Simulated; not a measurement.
Saddle point of CH7ClOSi, closed shell (CH₅ClSi ([CH3][SiH2][Cl]) + H₂O → CH₆OSi ([CH3][SiH2][OH]) + HCl; bonds formed: Si1–O7, Cl2–H6; bonds broken: Si1–Cl2, H6–O7), PBE0-D4/def2-TZVP structure:

```xyz
11
angstrom
Si -0.2880 -0.0531 -0.5047
Cl 2.0144 0.3775 -0.8135
H -0.3504 -0.3652 -1.9519
H -1.7451 0.2869 -0.2543
C 0.0212 -1.3963 0.7412
H 0.8708 1.9813 -0.2003
O -0.0395 1.7520 0.1056
H 0.8678 -2.0197 0.4564
H -0.8779 -2.0065 0.8584
H 0.2483 -0.9425 1.7100
H -0.7217 2.3858 -0.1468
```

Energies are electronic, without zero-point energy. Barriers and step energies count from the start structure reached by relaxing down the imaginary mode; all methods use the PBE0-D4 structures, on which another method's saddle can fall below an end. Basis: def2-TZVPP, with def2-QZVPP for the basis limit; cores frozen in the correlated methods. B3LYP uses VWN-RPA correlation. Extrapolation: Hartree–Fock as exp(−7.88 √X), correlation as X^−2.97.

```
      method  barrier (kcal/mol)  step energy (kcal/mol)
       SPW92                   ?                   -1.41
      PBE-D4               20.54                    1.07
     BLYP-D4               22.79                   -0.56
   r2SCAN-D4               21.31                    0.11
      B97M-V               22.47                    0.09
     PBE0-D4                   ?                    1.10
    B3LYP-D4               23.53                   -0.51
  r2SCAN0-D4               22.04                    0.35
    BHLYP-D4               24.76                   -0.52
CAM-B3LYP-D4               23.16                   -1.55
     wB97X-V               23.32                    0.32
     wB97M-V               21.98                    0.69
      B2PLYP               24.19                   -0.71
    PBE-QIDH               22.72                    0.55
  RPA on PBE               25.08                   -0.62
          HF               31.05                   -0.49
         MP2                   ?                    0.00
        CCSD               25.49                   -0.47
     CCSD(T)               24.32                   -0.34
```

Problem. Fill in the withheld barriers. (An estimate is asked for; the value comes from the calculation.)

Solution. The calculation gives: PBE0-D4 21.78; MP2 23.60; SPW92 13.73 kcal/mol. Each is the energy of the saddle less that of the start structure, by the same method.

For comparison, the barrier by CCSD(T) at an estimated basis limit (MP2 extrapolated from triple and quadruple zeta, plus CCSD(T) − MP2 in triple zeta) is 23.64 kcal/mol.

No T1 diagnostic of these runs exceeds 0.010.

The step is the kind of ligand exchange by which a precursor binds to a hydroxyl group, or is hydrolysed, in atomic layer deposition of oxides.

Labels in which every atom is bracketed show which atoms are joined, not bond orders.

For scale, one of the runs: CCSD(T)/def2-TZVPP, 244 basis functions, launched by `dft run in.yaml --threads 4 --pin off --events-out ev --progress --plain --max-ram 9574MiB`. The run took 2.1 min on 4 CPU threads of an Arm Neoverse V1 (shared host), with 4.7 GiB of host memory at its peak.
